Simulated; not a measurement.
Species: Lr LXXVI. Configuration: [Ar] 3d10.

All-electron calculation, scalar-relativistic Kohn-Sham, PBEsol, spin-polarised, spherical densities, finite nucleus; Fermi nuclear charge, rms radius 5.95 fm (estimated from 0.836 A^(1/3) + 0.57 fm). Program: a radial shooting solver on a logarithmic mesh with Libxc functionals.

Energy parts (eV):
total: -867720.29
kinetic: 1109583.52
electron-nucleus: -2082201.93
Hartree: 114771.38
exchange-correlation: -9873.26

Orbitals (lengths in bohr, moments of r in powers of bohr; <r^-3> diverges for s and p1/2):
orbital,occ.,eigenvalue (eV),<r>,<r^4>,<r^-3>
1s,2,-159119.0,0.01143,1.044e-07,-
2s,2,-35372.70,0.04780,0.00001330,-
2p,6,-29127.86,0.04618,0.00001378,78620
3s,2,-12864.04,0.1218,0.0004327,-
3p,6,-11141.69,0.1276,0.0005488,21040
3d,10,-9970.386,0.1160,0.0004114,2096
4s,0,-6468.190,0.2385,0.005693,-
4p,0,-5813.719,0.2524,0.007306,7918
4d,0,-5347.359,0.2480,0.007175,796.7
4f,0,-5018.820,0.2238,0.004706,207.2

The highest occupied level is 3d at -9970.4 eV. Summed over all electrons, <r^2> = 0.3250 bohr^2, which gives a Langevin (diamagnetic) susceptibility term of -0.257 x 10^-6 cm^3/mol. For comparison, the ionisation energy in NIST's Atomic Spectra Database is 9920 eV (theoretical). In exact Kohn-Sham theory the highest level is minus the ionisation energy, but local and semilocal functionals leave it too shallow, through self-interaction and a potential that decays too fast; potentials with the right tail come closer. The density falls to 0.001 e/bohr^3 at r = 0.45 bohr.

Beside tabulated values, note that scalar-relativistic runs lack spin-orbit coupling.

Cost: the calculation behind this needed 0.22 s on one thread (processor not recorded).
